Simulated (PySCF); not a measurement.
PySCF job for C3H12Si3, SMILES C1CC[SiH]1[SiH2][SiH3], PBE/def2-TZVP. Geometry: PBE0-D3(BJ)/def2-SVP. This is a generated structure with no PubChem entry under its InChIKey; it may be hypothetical. The values are those of a single conformer.

```python
import numpy as np
from pyscf import gto, scf, dft, lo
from pyscf.data import radii

mol = gto.M(
    atom='''
    Si   -0.94511270    2.21296620   -0.00000000
    Si    1.18209479    1.22515044    0.00000000
    Si    0.95752236   -1.10744719   -0.00000000
    C    -0.38693659   -1.72053284    1.19953743
    C    -1.36884755   -1.65307244    0.00000000
    C    -0.38693659   -1.72053284   -1.19953743
    H    -1.70712341    1.78060528   -1.21341788
    H    -0.85938409    3.70619503    0.00000000
    H    -1.70712340    1.78060528    1.21341789
    H     1.93200148    1.68845869   -1.21245182
    H     1.93200148    1.68845869    1.21245181
    H     2.30136759   -1.77250520   -0.00000001
    H    -0.66658311   -1.14860910    2.09547940
    H    -0.19029522   -2.76256647    1.50022238
    H    -1.89375496   -0.68329306    0.00000000
    H    -2.15096602   -2.43071713    0.00000001
    H    -0.19029522   -2.76256647   -1.50022238
    H    -0.66658311   -1.14860910   -2.09547940
    ''',
    basis='def2-TZVP',
    charge=0,
    spin=0,
    symmetry=True,
    max_memory=1600,
    verbose=4,
)
mf = dft.RKS(mol, xc='pbe').density_fit(auxbasis='def2-universal-jkfit')
mf.grids.level = 3
mf.conv_tol = 1e-10
mf.max_cycle = 100
mf.kernel()
mf.analyze()

# [left out here: the lines that compute and print the populations, bond orders and multipoles]
```

Log of the run:

```
PySCF version 2.14.0

[INPUT] verbose = 4
[INPUT] num. atoms = 18
[INPUT] num. electrons = 72
[INPUT] charge = 0
[INPUT] spin (= nelec alpha-beta = 2S) = 0
[INPUT] symmetry True subgroup None
[INPUT] Mole.unit = angstrom
[INPUT] Symbol           X                Y                Z      unit          X                Y                Z       unit  Magmom
[INPUT]  1 Si    -0.945112700000   2.212966200000   0.000000000000 AA   -1.786004159848   4.181900040919   0.000000000000 Bohr   0.0
[INPUT]  2 Si     1.182094790000   1.225150440000   0.000000000000 AA    2.233835406375   2.315198792990   0.000000000000 Bohr   0.0
[INPUT]  3 Si     0.957522360000  -1.107447190000   0.000000000000 AA    1.809455018547  -2.092771886519   0.000000000000 Bohr   0.0
[INPUT]  4 C     -0.386936590000  -1.720532840000   1.199537430000 AA   -0.731204182673  -3.251335855920   2.266797218865 Bohr   0.0
[INPUT]  5 C     -1.368847550000  -1.653072440000   0.000000000000 AA   -2.586746975782  -3.123854175667   0.000000000000 Bohr   0.0
[INPUT]  6 C     -0.386936590000  -1.720532840000  -1.199537430000 AA   -0.731204182673  -3.251335855920  -2.266797218865 Bohr   0.0
[INPUT]  7 H     -1.707123410000   1.780605280000  -1.213417880000 AA   -3.225995705734   3.364856315154  -2.293027467850 Bohr   0.0
[INPUT]  8 H     -0.859384090000   3.706195030000   0.000000000000 AA   -1.624000565909   7.003693570924   0.000000000000 Bohr   0.0
[INPUT]  9 H     -1.707123400000   1.780605280000   1.213417890000 AA   -3.225995686836   3.364856315154   2.293027486748 Bohr   0.0
[INPUT] 10 H      1.932001480000   1.688458690000  -1.212451820000 AA    3.650953669454   3.190724496742  -2.291201879030 Bohr   0.0
[INPUT] 11 H      1.932001480000   1.688458690000   1.212451810000 AA    3.650953669454   3.190724496742   2.291201860133 Bohr   0.0
[INPUT] 12 H      2.301367590000  -1.772505200000  -0.000000010000 AA    4.348954457050  -3.349549382367  -0.000000018897 Bohr   0.0
[INPUT] 13 H     -0.666583110000  -1.148609100000   2.095479400000 AA   -1.259659517161  -2.170556623183   3.959882165668 Bohr   0.0
[INPUT] 14 H     -0.190295220000  -2.762566470000   1.500222380000 AA   -0.359605848614  -5.220494029206   2.835009424143 Bohr   0.0
[INPUT] 15 H     -1.893754960000  -0.683293060000   0.000000000000 AA   -3.578678221437  -1.291236746216   0.000000000000 Bohr   0.0
[INPUT] 16 H     -2.150966020000  -2.430717130000   0.000000010000 AA   -4.064736681046  -4.593389661989   0.000000018897 Bohr   0.0
[INPUT] 17 H     -0.190295220000  -2.762566470000  -1.500222380000 AA   -0.359605848614  -5.220494029206  -2.835009424143 Bohr   0.0
[INPUT] 18 H     -0.666583110000  -1.148609100000  -2.095479400000 AA   -1.259659517161  -2.170556623183  -3.959882165668 Bohr   0.0

nuclear repulsion = 431.467416367535
point group symmetry = Cs
symmetry origin: [-1.83723366e-09  5.24923913e-10  6.16790569e-18]
symmetry axis x: [ 1.00000000e+00 -1.06836021e-09 -1.37530686e-09]
symmetry axis y: [-1.06836021e-09 -1.00000000e+00  3.22683273e-11]
symmetry axis z: [1.37530686e-09 3.22679944e-11 1.00000000e+00]
num. orbitals of irrep A' = 171
num. orbitals of irrep A" = 105
number of shells = 120
number of NR pGTOs = 423
number of NR cGTOs = 276
basis = def2-TZVP
ecp = {}


[settings echo left out]
init E= -989.399383900811
HOMO (A') = -0.284970870662463  LUMO (A") = -0.0798386269774145  gap/eV = 5.58193
cycle= 1 E= -989.338540581131  delta_E= 0.0608  |g|= 0.603  |ddm|= 3.06
HOMO (A') = -0.153899491163237  LUMO (A') = -0.0207432463654634  gap/eV = 3.62337
cycle= 2 E= -989.063088709619  delta_E= 0.275  |g|= 1.13  |ddm|= 1.63
HOMO (A') = -0.228641397664808  LUMO (A") = -0.0299381660002389  gap/eV = 5.40699
cycle= 3 E= -989.430155107042  delta_E= -0.367  |g|= 0.117  |ddm|= 1.25
HOMO (A') = -0.233879734003536  LUMO (A") = -0.037833759943549  gap/eV = 5.33468
cycle= 4 E= -989.434499811754  delta_E= -0.00434  |g|= 0.0359  |ddm|= 0.171
HOMO (A') = -0.233149006601321  LUMO (A") = -0.0365184508177911  gap/eV = 5.35059
cycle= 5 E= -989.43494552083  delta_E= -0.000446  |g|= 0.012  |ddm|= 0.0564
HOMO (A') = -0.233052122975057  LUMO (A") = -0.0363745963710151  gap/eV = 5.35187
cycle= 6 E= -989.43498820971  delta_E= -4.27e-05  |g|= 0.00326  |ddm|= 0.014
HOMO (A') = -0.233143878134802  LUMO (A") = -0.0364684478614077  gap/eV = 5.35181
cycle= 7 E= -989.434990733847  delta_E= -2.52e-06  |g|= 0.000823  |ddm|= 0.00319
HOMO (A') = -0.23311363767626  LUMO (A") = -0.0364480136581733  gap/eV = 5.35154
cycle= 8 E= -989.434990919193  delta_E= -1.85e-07  |g|= 0.00021  |ddm|= 0.000908
HOMO (A') = -0.233120964165768  LUMO (A") = -0.0364512590161876  gap/eV = 5.35166
cycle= 9 E= -989.434990929438  delta_E= -1.02e-08  |g|= 3.5e-05  |ddm|= 0.000186
HOMO (A') = -0.233121126041783  LUMO (A") = -0.0364516124130478  gap/eV = 5.35165
cycle= 10 E= -989.434990929788  delta_E= -3.5e-10  |g|= 1.39e-05  |ddm|= 6.17e-05
HOMO (A') = -0.233121451876364  LUMO (A") = -0.0364518078177856  gap/eV = 5.35165
[...]
pop of  3 C 4dyz          0.00045
pop of  3 C 4dz^2         0.00020
pop of  3 C 4dxz          0.00027
pop of  3 C 4dx2-y2       0.00031
pop of  3 C 4f-3          0.00020
pop of  3 C 4f-2          0.00025
pop of  3 C 4f-1          0.00040
pop of  3 C 4f+0          0.00011
pop of  3 C 4f+1          0.00018
pop of  3 C 4f+2          0.00062
pop of  3 C 4f+3          0.00005
pop of  4 C 1s            1.99985
pop of  4 C 2s            1.01556
pop of  4 C 3s            0.00191
pop of  4 C 4s            0.00054
pop of  4 C 5s            0.00003
pop of  4 C 2px           1.03635
pop of  4 C 2py           1.13081
pop of  4 C 2pz           0.99657
pop of  4 C 3px           0.00268
pop of  4 C 3py           0.00142
pop of  4 C 3pz           0.00184
pop of  4 C 4px           0.00033
pop of  4 C 4py           0.00038
pop of  4 C 4pz           0.00031
pop of  4 C 3dxy          0.00052
pop of  4 C 3dyz          0.00028
pop of  4 C 3dz^2         0.00079
pop of  4 C 3dxz          0.00108
pop of  4 C 3dx2-y2       0.00179
pop of  4 C 4dxy          0.00055
pop of  4 C 4dyz          0.00006
pop of  4 C 4dz^2         0.00038
pop of  4 C 4dxz          0.00011
pop of  4 C 4dx2-y2       0.00017
pop of  4 C 4f-3          0.00015
pop of  4 C 4f-2          0.00001
pop of  4 C 4f-1          0.00009
pop of  4 C 4f+0          0.00001
pop of  4 C 4f+1          0.00067
pop of  4 C 4f+2          0.00001
pop of  4 C 4f+3          0.00060
pop of  5 C 1s            1.99985
pop of  5 C 2s            1.06652
pop of  5 C 3s            0.00152
pop of  5 C 4s            0.00166
pop of  5 C 5s            0.00013
pop of  5 C 2px           1.12772
pop of  5 C 2py           1.14209
pop of  5 C 2pz           1.08362
pop of  5 C 3px           0.00191
pop of  5 C 3py           0.00178
pop of  5 C 3pz           0.00220
pop of  5 C 4px           0.00036
pop of  5 C 4py           0.00040
pop of  5 C 4pz           0.00031
pop of  5 C 3dxy          0.00054
pop of  5 C 3dyz          0.00064
pop of  5 C 3dz^2         0.00138
pop of  5 C 3dxz          0.00075
pop of  5 C 3dx2-y2       0.00069
pop of  5 C 4dxy          0.00012
pop of  5 C 4dyz          0.00045
pop of  5 C 4dz^2         0.00020
pop of  5 C 4dxz          0.00027
pop of  5 C 4dx2-y2       0.00031
pop of  5 C 4f-3          0.00020
pop of  5 C 4f-2          0.00025
pop of  5 C 4f-1          0.00040
pop of  5 C 4f+0          0.00011
pop of  5 C 4f+1          0.00018
pop of  5 C 4f+2          0.00062
pop of  5 C 4f+3          0.00005
pop of  6 H 1s            1.05623
pop of  6 H 2s            0.00271
pop of  6 H 3s            0.00048
pop of  6 H 2px           0.00077
pop of  6 H 2py           0.00025
pop of  6 H 2pz           0.00191
pop of  7 H 1s            1.04990
pop of  7 H 2s            0.00328
pop of  7 H 3s            0.00041
pop of  7 H 2px           0.00005
pop of  7 H 2py           0.00280
pop of  7 H 2pz           0.00001
pop of  8 H 1s            1.05623
pop of  8 H 2s            0.00271
pop of  8 H 3s            0.00048
pop of  8 H 2px           0.00077
pop of  8 H 2py           0.00025
pop of  8 H 2pz           0.00191
pop of  9 H 1s            1.04502
pop of  9 H 2s            0.00306
pop of  9 H 3s            0.00043
pop of  9 H 2px           0.00066
pop of  9 H 2py           0.00027
pop of  9 H 2pz           0.00168
pop of  10 H 1s           1.04502
pop of  10 H 2s           0.00306
pop of  10 H 3s           0.00043
pop of  10 H 2px          0.00066
pop of  10 H 2py          0.00027
pop of  10 H 2pz          0.00168
pop of  11 H 1s           1.07147
pop of  11 H 2s           0.00309
pop of  11 H 3s           0.00060
pop of  11 H 2px          0.00217
pop of  11 H 2py          0.00061
pop of  11 H 2pz          0.00003
pop of  12 H 1s           0.87385
pop of  12 H 2s           0.00348
pop of  12 H 3s           0.00243
pop of  12 H 2px          0.00017
pop of  12 H 2py          0.00024
pop of  12 H 2pz          0.00037
pop of  13 H 1s           0.87049
pop of  13 H 2s           0.00369
pop of  13 H 3s           0.00237
pop of  13 H 2px          0.00024
pop of  13 H 2py          0.00046
pop of  13 H 2pz          0.00015
pop of  14 H 1s           0.88240
pop of  14 H 2s           0.00318
pop of  14 H 3s           0.00232
pop of  14 H 2px          0.00035
pop of  14 H 2py          0.00041
pop of  14 H 2pz          0.00014
pop of  15 H 1s           0.88126
pop of  15 H 2s           0.00366
pop of  15 H 3s           0.00244
pop of  15 H 2px          0.00033
pop of  15 H 2py          0.00034
pop of  15 H 2pz          0.00017
pop of  16 H 1s           0.87049
pop of  16 H 2s           0.00369
pop of  16 H 3s           0.00237
pop of  16 H 2px          0.00024
pop of  16 H 2py          0.00046
pop of  16 H 2pz          0.00015
pop of  17 H 1s           0.87385
pop of  17 H 2s           0.00348
pop of  17 H 3s           0.00243
pop of  17 H 2px          0.00017
pop of  17 H 2py          0.00024
pop of  17 H 2pz          0.00037
 [note: PySCF takes these on meta-Lowdin orbitals]
 ** Mulliken atomic charges  **
charge of    0Si =      0.17031
charge of    1Si =      0.05988
charge of    2Si =      0.49438
charge of    3C =     -0.43723
charge of    4C =     -0.19584
charge of    5C =     -0.43723
charge of    6H =     -0.06235
charge of    7H =     -0.05645
charge of    8H =     -0.06235
charge of    9H =     -0.05112
charge of   10H =     -0.05112
charge of   11H =     -0.07798
charge of   12H =      0.11945
charge of   13H =      0.12259
charge of   14H =      0.11121
charge of   15H =      0.11181
charge of   16H =      0.12259
charge of   17H =      0.11945
Dipole moment(X, Y, Z, Debye): -0.32957, -0.76403, -0.00000
Mulliken charges [ 0.0074  0.0012  0.1558 -0.2831 -0.1782 -0.2831 -0.0124 -0.0141 -0.0124
 -0.0119 -0.0119 -0.0307  0.1156  0.11    0.1166  0.1055  0.11    0.1156] spin [0. 0. 0. 0. 0. 0. 0. 0. 0. 0. 0. 0. 0. 0. 0. 0. 0. 0.]
lowdin charges [ 0.0763  0.0337  0.1901 -0.3457 -0.2823 -0.3457 -0.0256 -0.0275 -0.0256
 -0.0134 -0.0134 -0.0236  0.1277  0.1408  0.1391  0.1268  0.1408  0.1277] spin [0. 0. 0. 0. 0. 0. 0. 0. 0. 0. 0. 0. 0. 0. 0. 0. 0. 0.]
meta_lowdin charges [ 0.1703  0.0599  0.4944 -0.4372 -0.1958 -0.4372 -0.0624 -0.0564 -0.0624
 -0.0511 -0.0511 -0.078   0.1194  0.1226  0.1112  0.1118  0.1226  0.1194] spin [0. 0. 0. 0. 0. 0. 0. 0. 0. 0. 0. 0. 0. 0. 0. 0. 0. 0.]
IAO charges [ 0.2509  0.106   0.6059 -0.5369 -0.2554 -0.5369 -0.0892 -0.0806 -0.0892
 -0.075  -0.075  -0.1008  0.148   0.1508  0.1381  0.1404  0.1508  0.148 ] spin [0. 0. 0. 0. 0. 0. 0. 0. 0. 0. 0. 0. 0. 0. 0. 0. 0. 0.]
bond order Si1-Si2: Mayer 0.971, Wiberg (Lowdin) 1.183
bond order Si1-Si3: Mayer 0.031, Wiberg (Lowdin) 0.113
bond order Si2-Si3: Mayer 0.955, Wiberg (Lowdin) 1.081
bond order Si3-C4: Mayer 0.982, Wiberg (Lowdin) 1.084
bond order Si3-C5: Mayer 0.072, Wiberg (Lowdin) 0.365
bond order C4-C5: Mayer 0.973, Wiberg (Lowdin) 1.207
bond order Si3-C6: Mayer 0.982, Wiberg (Lowdin) 1.084
bond order C4-C6: Mayer -0.036, Wiberg (Lowdin) 0.210
bond order C5-C6: Mayer 0.973, Wiberg (Lowdin) 1.207
bond order Si1-H7: Mayer 0.932, Wiberg (Lowdin) 0.954
bond order Si1-H8: Mayer 0.940, Wiberg (Lowdin) 0.955
bond order Si1-H9: Mayer 0.932, Wiberg (Lowdin) 0.954
bond order Si2-H10: Mayer 0.920, Wiberg (Lowdin) 0.916
bond order Si2-H11: Mayer 0.920, Wiberg (Lowdin) 0.916
bond order Si3-H12: Mayer 0.913, Wiberg (Lowdin) 0.896
bond order C4-H13: Mayer 0.946, Wiberg (Lowdin) 0.881
bond order C4-H14: Mayer 0.932, Wiberg (Lowdin) 0.854
bond order C5-H15: Mayer 0.956, Wiberg (Lowdin) 0.840
bond order C5-H16: Mayer 0.936, Wiberg (Lowdin) 0.863
bond order C6-H17: Mayer 0.932, Wiberg (Lowdin) 0.854
bond order C6-H18: Mayer 0.946, Wiberg (Lowdin) 0.881
dipole / D [-0.3296 -0.764  -0.    ] traceless quadrupole (Buckingham) / D A [[-2.1817  0.9275 -0.    ]
 [ 0.9275  1.1291 -0.    ]
 [-0.     -0.      1.0526]]
ESP charges [ 0.0987  0.0016  0.4551 -0.6088  0.3759 -0.6088 -0.0259 -0.0403 -0.0259
 -0.0349 -0.0349 -0.1156  0.155   0.1697 -0.069  -0.0167  0.1697  0.155 ]
```

The run converged.
